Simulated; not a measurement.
The numbers below are computed, except where a source is named.
Pu LXXII, configuration [Ar] 3d5. Code: a radial shooting solver on a logarithmic mesh with Libxc functionals. Model: non-relativistic Kohn-Sham, LB94 model potential, spin-polarised, spherical densities, point nucleus; open shells are filled with parallel spins first (spin-orbit coupling, left out, can overturn this in heavy ions); relativity is left out, which matters for an element this heavy.

Unscreened Slater integrals over Kohn-Sham orbitals (eV). They are taken over the spin-up orbitals.

integral,value
"F0(3d,3d)",190.44
"F2(3d,3d)",99.103
"F4(3d,3d)",64.267
"F0(3d,3p)",172.72
"F2(3d,3p)",82.179
"G1(3d,3p)",83.289
"G3(3d,3p)",56.909
"F0(3d,3s)",166.22
"G2(3d,3s)",58.229
"F0(3d,2p)",239.05
"F2(3d,2p)",77.123
"G1(3d,2p)",74.363
"G3(3d,2p)",43.119
"F0(3p,3p)",162.48
"F2(3p,3p)",81.849
"F0(3p,3s)",157.15
"G1(3p,3s)",99.608
"F0(3p,2p)",214.09
"F2(3p,2p)",55.584
"G0(3p,2p)",21.538
"G2(3p,2p)",24.093
"F0(3s,3s)",152.87
"F0(3s,2p)",200.39
"G1(3s,2p)",20.687
"F0(2p,2p)",439.56
"F2(2p,2p)",211.18

Derived for the open shells (J is the average intra-shell exchange parameter used in DFT+U). 3d: Racah B = F2/49 - 5 F4/441 = 1.294 eV, C = 35 F4/441 = 5.101 eV, C/B = 3.94, F4/F2 = 0.648, J = (F2 + F4)/14 = 11.67 eV.

Timing: the calculation behind this took 0.21 s (wall time) on one thread (processor not recorded).
